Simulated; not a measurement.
These are frozen-core CCSDT(Q)/cc-pVDZ // B3LYP-D3(BJ)/def2-TZVP run with values and carry that method's errors.

Input:
```yaml
crystal:
  periodic: [false, false, false]
  atoms:
    - { symbol: Al, position_ang: [-0.37314, 0.027307, -0.423005] }
    - { symbol: S, position_ang: [1.993541, -0.145896, 0.074927] }
    - { symbol: H, position_ang: [-0.953363, -1.416197, -0.347756] }
    - { symbol: H, position_ang: [-0.667044, 1.534784, -0.682163] }
basis:
  gaussian: { orbitals: cc-pVDZ }
correlation:
  method: ccsdt_q
total_charge: 1
magnetization:
  spin_polarized: true
  initial_magnetization: 2
```

Output:

```
WARN dft: RAYON_NUM_THREADS=2 ignored (pool sized by the plan → 2); use --threads N
Functional definition: HF
881 factors; integrals over basis functions are off by at most 1.3e-7 eV
mean field evaluation 1: about -17421.8240 eV, gradient 1.0e1 eV
mean field evaluation 2: about -17421.8315 eV, gradient 1.0e1 eV
mean field evaluation 4: about -17423.7168 eV, gradient 2.1e0 eV
mean field evaluation 8: about -17423.8535 eV, gradient 1.4e-1 eV
mean field evaluation 16: about -17423.8302 eV, gradient 6.5e-1 eV
mean field evaluation 32: about -17421.8699 eV, gradient 5.8e0 eV
mean field evaluation 64: about -17422.6430 eV, gradient 7.5e-1 eV
mean field evaluation 96: about -17418.3131 eV, gradient 4.2e0 eV
mean field evaluation 128: about -17422.3948 eV, gradient 1.9e-1 eV
mean field evaluation 160: about -17422.6620 eV, gradient 2.8e-5 eV
mean field evaluation 192: about -17420.2815 eV, gradient 1.4e-2 eV
mean field -17423.85411238 eV, -640.3148283175 hartree, gradient 3.8e-6 eV, S^2 2.012405; 8 other end points of the search recorded, 0 dependent functions left out
determinant -17423.85411238 eV, -640.3148283175 hartree, with singles and doubles -17428.68598246 eV, -640.4923962679 hartree
determinant -17422.66197624 eV, -640.2710181223 hartree, with singles and doubles -17427.59282085 eV, -640.4522233197 hartree
determinant -17422.39618840 eV, -640.2612505993 hartree, with singles and doubles -17427.30536933 eV, -640.4416596712 hartree
10 core orbitals not correlated
reference -17423.85411238 eV, -640.3148283175 hartree; 6, 4 occupied and 30, 32 virtual orbitals, 881 factors
second order -3.83690348 eV of doubles, -0.00000000 eV of singles
cycle   1  -4.56008380 eV  change   -7.2e-1 eV  update   6.7e-2
cycle   2  -4.89888470 eV  change   -3.4e-1 eV  update   2.7e-2
cycle   3  -4.92704813 eV  change   -2.8e-2 eV  update   1.1e-2
cycle   4  -4.93502663 eV  change   -8.0e-3 eV  update   6.4e-3
cycle   5  -4.93623628 eV  change   -1.2e-3 eV  update   3.5e-3
cycle   6  -4.93615394 eV  change    8.2e-5 eV  update   1.8e-3
cycle   7  -4.93681236 eV  change   -6.6e-4 eV  update   8.4e-4
cycle   8  -4.93712174 eV  change   -3.1e-4 eV  update   3.4e-4
cycle   9  -4.93698810 eV  change    1.3e-4 eV  update   1.6e-4
cycle  10  -4.93694089 eV  change    4.7e-5 eV  update   7.7e-5
cycle  11  -4.93695671 eV  change   -1.6e-5 eV  update   4.1e-5
cycle  12  -4.93696367 eV  change   -7.0e-6 eV  update   2.1e-5
cycle  13  -4.93696740 eV  change   -3.7e-6 eV  update   8.3e-6
cycle  14  -4.93696193 eV  change    5.5e-6 eV  update   3.8e-6
cycle  15  -4.93695834 eV  change    3.6e-6 eV  update   1.7e-6
cycle  16  -4.93695803 eV  change    3.1e-7 eV  update   7.1e-7
perturbative correction -0.00494391 eV, -0.0001816852 hartree
Total energy: -17428.79601431 eV, -640.4964398637 hartree
```
